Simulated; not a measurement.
The numbers below are computed, except where a source is named.
Rf3+, configuration [Rn] 5f14 7s0.75 6f0.25 (fractional occupations, a model configuration). Level of theory: Dirac Kohn-Sham, PBE, spin-unpolarised, spherical densities, finite nucleus; open shells fill j = l - 1/2 first; Fermi nuclear charge, rms radius 5.95 fm (estimated from 0.836 A^(1/3) + 0.57 fm) (a radial shooting solver on a logarithmic mesh with Libxc functionals).

Radial electron density D(r) = 4 pi r^2 rho(r):

```
   r/bohr * D(r) (the largest magnitude, 207, reaches the edge; | marks zero)
 0.000567 |     *
0.0006707 |       *
0.0007871 |        *
 0.000931 |          *
 0.001093 |             *
 0.001292 |               *
 0.001517 |                  *
 0.001794 |                      *
 0.002106 |                         *
 0.002491 |                             *
 0.002923 |                                 *
 0.003458 |                                     *
 0.004057 |                                        *
   0.0048 |                                           *
 0.005632 |                                             *
 0.006663 |                                              *
 0.007819 |                                             *
 0.009249 |                                            *
  0.01085 |                                          *
  0.01284 |                                        *
  0.01507 |                                       *
  0.01782 |                                        *
  0.02092 |                                           *
  0.02474 |                                                *
  0.02904 |                                                    *
  0.03435 |                                                      *
  0.04031 |                                                     *
  0.04768 |                                                *
  0.05596 |                                             *
  0.06619 |                                             *
  0.07768 |                                                 *
  0.09189 |                                                     *
   0.1078 |                                                     *
   0.1276 |                                              *
   0.1497 |                                      *
   0.1771 |                                    *
   0.2078 |                                       *
   0.2458 |                                         *
   0.2885 |                                   *
   0.3412 |                         *
   0.4004 |                 *
   0.4737 |               *
   0.5559 |               *
   0.6576 |             *
   0.7717 |           *
   0.9128 |        *
    1.071 |     *
    1.267 |   *
    1.487 |  *
    1.759 |*
    2.064 |*
    2.442 *
    2.866 *
     3.39 *
    3.978 *
    4.706 *
    5.522 *
    6.533 *
    7.666 *
    9.068 *
    10.64 *
```

D(r) has 5 maxima, at r = 0.00682, 0.0349, 0.0995, 0.238, 0.543 bohr, and minima at 0.0151, 0.0611, 0.173, 0.489 bohr, inside which lie 2.16, 10.66, 30.34, 63.99 electrons.

The run behind this needed 0.21 s of wall time on one thread (processor not recorded).
